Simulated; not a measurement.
Cartesian coordinates in Å:
```
Si 1.3360 1.5642 1.0006
C 0.7464 0.1532 -0.0897
C -0.7480 -0.1479 0.0836
Si -1.3351 -1.5672 -0.9972
H 1.1007 1.2300 2.4323
H 2.7873 1.8320 0.8058
H 0.5752 2.8038 0.6819
H 1.3468 -0.7345 0.1392
H 0.9696 0.4043 -1.1327
H -1.3484 0.7381 -0.1514
H -0.9726 -0.3929 1.1278
H -0.5744 -2.8037 -0.6661
H -1.0970 -1.2454 -2.4313
H -2.7867 -1.8341 -0.8029
```

Charge 0, multiplicity 1.

List the PBE0/def2-TZVPP orbital energies in eV (the Gaussian-basis code of the program). (Best estimate.)

Computed: Occupied: -1802.29, -1802.29, -278.28, -278.28, -144.65, -144.65, -99.31, -99.31, -99.30, -99.30, -99.29, -99.29, -21.55, -17.74, -14.82, -14.46, -12.95, -11.15, -10.67, -10.47, -9.50, -9.42, -9.41, -9.40, -8.01. Lowest empty: 0.38, 0.85, 1.31, 1.47, 1.60, 1.76, 1.93, 2.30.
